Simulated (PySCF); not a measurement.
H2Si2, SMILES [Si]=[SiH2] (connectivity only; charge and spin as stated), neutral, multiplicity 1. Heavy atoms are numbered as in [SiH2:1]=[Si:2]. Hydrogens are named by the atom that carries them.

Geometry: TPSSh-D3(BJ)/def2-TZVP. The isomer is the one that the SMILES or the coordinates give; other isomers of the formula were not compared.

These are M06-2X/def2-TZVPD (PySCF) values and carry that method's errors.

Atomic charges (e), one atom of each kind:

```
atom        IAO  meta-Löwdin
----------  ---  -----------
Si1 (SiH2)  ___         0.03
Si2         ___         0.06
H on Si1    ___        -0.04
```

Question: Complete the blanks. (Estimate from the structure and the level; the computed values follow.)

Answer: 
- Si1 (SiH2), IAO: 0.08
- Si2, IAO: 0.07
- H on Si1, IAO: -0.07
